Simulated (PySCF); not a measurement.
Spinor energies of Th⁶⁸⁺ (thorium, charge +68)

Start: [Ar] 3d4; 3d3/2 filled at m_j = -3/2, -1/2, +1/2, +3/2. Calculated with PySCF 2.14 in an even-tempered Gaussian basis (15 s from 24 bohr⁻², ratio 2.8; 13 p from 31 bohr⁻², ratio 2.8; 8 d from 31 bohr⁻², ratio 2.8; 3 f from 100 bohr⁻², ratio 3): generalised Hartree-Fock with the X2C-1e Hamiltonian and a Gaussian nucleus; one run each with spin-orbit coupling (SO) switched off, then screened by Boettger's factors.

| spinor shell | electrons | ε, spin-free (eV) | ε, screened SO (eV) | weight of nominal j (screened SO) | rms radius, screened SO (bohr) |
| --- | --- | --- | --- | --- | --- |
| 1s1/2 | 2 | -115550.1 | -115469.3 | 1.000 | 0.0158 |
| 2s1/2 | 2 | -25702.3 | -25670.4 | 1.000 | 0.0636 |
| 2p1/2 | 2 | -22395.2 | -24951.0 | 1.000 | 0.0533 |
| 2p3/2 | 4 | -22395.2 | -21449.3 | 1.000 | 0.0623 |
| 3s1/2 | 2 | -9776.0 | -9765.6 | 1.000 | 0.158 |
| 3p1/2 | 2 | -8813.3 | -9487.6 | 1.000 | 0.149 |
| 3d3/2 | 4 | -8096.9 | -8188.9 | 1.000 | 0.140 |

Where does 3p3/2 lie, and what is the 3p spin-orbit splitting (screened SO)?

At -8555.5 eV, 932.15 eV above 3p1/2.

| quantity | spin-free | screened SO |
| --- | --- | --- |
| E (hartree) | -21433.54425 | -21518.06041 |
| M_J | 0 | 0 |
| ⟨J²⟩ | 4.000 | 0.000 |
| ⟨L²⟩ | 6.000 | 2.544 |
| ⟨S²⟩ | 6.000 | 2.544 |

Breit and QED terms are absent; they matter most for the inner s and p1/2 levels.

Densities and radii are taken from the X2C orbitals without a picture-change correction, which distorts them close to the nucleus.

Without spin-orbit coupling the j labels of p, d and f shells carry no meaning; the spin-free column gives the mean over the occupied spinors of each nl shell, and its ⟨J²⟩ belongs to a mixture of degenerate components.

Cost: of two timed runs behind this, the shorter needed 5.5 s of wall time and the longer 13 s, on one thread of Arm Neoverse V1. The hosts were shared with other jobs, which can slow a run. Work shared with other runs, such as the integrals, isn't counted.
